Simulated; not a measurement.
Isoelectronic series with 60 electrons, each ion in its NIST ground configuration. Method: scalar-relativistic Kohn-Sham, r2SCAN, spin-unpolarised, spherical densities, finite nucleus; meta-GGA in the generalised Kohn-Sham scheme; Fermi nuclear charge, rms radius of each element as measured or else 0.836 A^(1/3) + 0.57 fm; computed with a radial shooting solver on a logarithmic mesh with Libxc functionals. Total energies (hartree) and mean radii <r> (bohr) (* marks an orbital that is empty in some or all of the ions):

ion,configuration,E (hartree),4f,5p*
Nd,[Xe] 4f4 6s2,-9624.5185,1.128,1.726
Tb5+,[Kr] 4d10 4f7 5s2 5p5,-11703.2378,0.7678,1.413
Yb10+,[Kr] 4d10 4f12 5s2,-14028.9258,0.6478,1.195
Re15+,[Kr] 4d10 4f12 5s2,-16613.6910,0.5226,0.9971
Hg20+,[Kr] 4d10 4f13 5s1,-19465.2837,0.4494,0.8643
At25+,[Kr] 4d10 4f14,-22599.5350,0.3963,0.7632
Th30+,[Kr] 4d10 4f14,-26028.5271,0.3528,0.6804
Am35+,[Kr] 4d10 4f14,-29773.7356,0.3186,0.6138
Fm40+,[Kr] 4d10 4f14,-33860.6927,0.2907,0.5589

4f drops below 5p between Yb10+ and Re15+.

Timing: 9 timed runs behind this took 0.08 to 0.14 s of wall time each (median 0.08 s), on one thread (processor not recorded).
